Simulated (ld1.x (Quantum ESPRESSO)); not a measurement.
## LDA (PZ) PAW dataset for radium, scalar-relativistic all-electron reference.

ld1.x (Quantum ESPRESSO) 7.5 input, shortened:

```
&input
   title='Ra', zed=88., rel=1, dft='PZ', iswitch=3,
   config='[Rn] 6d0 7s1 7p0'
 /
 &inputp
   pseudotype=3, lpaw=.true., tm=.true., lloc=-1, rcloc=3.05,
   nlcc=.true.,
   which_augfun='BG', rmatch_augfun=2.05
 /
6
6S  1  0   2.00   0.00  2.15  2.40  0.0
7S  2  0   1.00   0.00  2.15  2.40  0.0
6P  2  1   6.00   0.00  3.25  3.95  0.0
7P  3  1   0.00   0.00  3.25  3.95  0.0
6D  3  2   0.00   0.00  3.60  4.85  0.0
6D  3  2   0.00  -0.10  3.60  4.85  0.0
 &test
   configts(1)='6s2 6p6 6d0 7s1 7p0'
 /
```

(1) Is the overlap operator S = 1 + Σ q|β⟩⟨β| positive definite (Bessel basis up to 400 Ry)?

## Answers

(1) No: its lowest eigenvalue is -2.337, in the s channel, so the generalised eigenproblem breaks down once the basis is large enough.

Its largest configuration-test error is -1.7 meV (6s2 6p6 6d0 7s2 7p0). Test run stopped at test 2 of 9 (negative rho).

The ghost test of this file was not conclusive. Its overlap operator is not positive definite in a basis up to 400 Ry (lowest eigenvalue s -2.34, p -0.48, d -1.71), so the file is unfit for use: the generalised eigenproblem breaks down once the basis is large enough, and its test numbers describe a broken file.

The calculation behind this took 1.8 s on one thread (processor not recorded).
